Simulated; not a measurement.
Correlation energies from several functionals, in hartree. Species: B2+ [He] 2s1; Sr [Kr] 5s2; Be3+ 1s1; Lr2+ [Rn] 5f14 7s1. Method: non-relativistic Kohn-Sham, PBE, spin-polarised, spherical densities, point nucleus; computed with a radial shooting solver on a logarithmic mesh with Libxc functionals. Every spin shell is full or empty, so the densities are truly spherical. Functionals are evaluated on that one density, not self-consistently.

functional        B2+       Sr        Be3+     Lr2+
PW92         -0.18949  -3.4411   -0.037695  -11.006
VWN5         -0.19042  -3.4562   -0.037627  -11.049
PZ           -0.18866  -3.4395   -0.037855  -11.020
P86         -0.057615  -2.1122   0.0048205  -7.4165
PW91        -0.065173  -2.0057  -0.0080322  -7.0922
AM05         -0.16577  -3.1806   -0.032907  -10.431
OP (B88)    -0.072827  -1.7662           0  -5.5729
TPSS        -0.053629  -1.8531           0  -6.6258
revTPSS     -0.056388  -1.8827           0  -6.6707
SCAN        -0.052952  -1.8560           0  -6.6987

Cost: 4 timed runs behind this took 0.1 to 0.52 s of wall time each, on one thread (processor not recorded).
